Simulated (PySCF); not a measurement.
A fit for the 15N shielding

GIAO PBE0/pcSseg-1 on GFN2-xTB geometries (PySCF, gas phase, non-relativistic):

| SMILES | IAO charge (e) of N | σ(N) (ppm) |
| --- | --- | --- |
| [SiH3]CCCc1ncco1 | -0.333 | -29.3 |
| [SiH3]CCOc1ncco1 | -0.401 | 33.4 |
| O=Cc1coc(CC[SiH3])n1 | -0.322 | -28.6 |
| Oc1cnc(CC[SiH3])o1 | -0.312 | -33.0 |
| [SiH3]C[SiH2]CCc1ncco1 | -0.333 | -27.7 |
| [SiH3][SiH2]Cc1ncco1 | -0.337 | -20.1 |
| C[SiH2]CCc1ncco1 | -0.332 | -28.0 |
| CCCc1ncco1 | -0.333 | -28.6 |
| [SiH3]/C=C/c1ncco1 | -0.320 | -27.6 |
| [SiH3]C[SiH2]Cc1ncco1 | -0.350 | -18.1 |
| Cc1coc(CC[SiH3])n1 | -0.340 | -33.0 |

Question: Fit σ(N) as a line in the IAO charge of N. How well does it hold?

Answer: σ = -276.8 − 755.1 x, with x in e; correlation -0.94, rms deviation 6.4 ppm, largest 13.0 ppm at `Cc1coc(CC[SiH3])n1`. A charge says how many electrons sit at the atom, not how easily they circulate, so such a line holds only within like compounds.

Question: A further member, `[SiH3]CCc1ncco1`, has x = -0.331. What does the line predict, and what does the calculation give?

Answer: The line gives -26.9 ppm; the calculation -26.1 ppm, a difference of 0.8 ppm, within the usual scatter of the fit.

Timing: 12 timed runs behind this (PBE0/pcSseg-1 NMR shielding; inputs of 15 to 23 atoms) took 18 to 57 s of wall time each (median 34 s), on one thread of various AMD EPYC and Arm Neoverse processors. The hosts were shared with other jobs.
